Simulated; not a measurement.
Molecule: pyrazole, C3H4N2, charge 0, multiplicity 1. SMILES: [nH]1nccc1
Structure (B3LYP-D3(BJ)/def2-TZVP minimum search):
```
C
N 1 1.3538
H 2 1.0047 1 127.82
N 2 1.3442 3 119.07 1 180.00
C 4 1.3274 2 104.37 3 -180.00
H 1 1.0766 2 122.01 3 0.00
C 1 1.3768 6 131.82 2 180.00
H 7 1.0758 1 127.18 6 0.00
H 5 1.0780 4 119.70 2 -180.00
```
Charge 0, spin multiplicity 1.

Quantity: atomisation energy (electronic, to ground-state atoms), in kcal/mol. Correlated levels leave the core frozen unless marked. Open shells are spin-unrestricted. No spin-orbit coupling. Non-relativistic. The coupled-cluster limit lacks core correlation, which all-electron functionals hold. CBS marks a two-point X^-3 extrapolation of the correlation energy; Hartree-Fock from the larger set (for Q and 5 zeta extrapolated as (X+1)exp(-9√X)).

```
level                        program  atomisation energy (kcal/mol)
---------------------------  -------  -----------------------------
HF/cc-pV5Z                   unnamed                          629.2
B97M-V/def2-TZVPD            unnamed                          942.1
PBE0/6-31G*                  unnamed                          948.9
PBE0/def2-TZVPD              unnamed                          953.8
RI-MP2/CBS(cc-pVTZ,cc-pVQZ)  unnamed                          966.9
SCS-MP2/6-31G                unnamed                          783.0
```

Question: What does CCSD(T)/CBS(cc-pVQZ,cc-pV5Z) give?

Answer: 935.9 kcal/mol
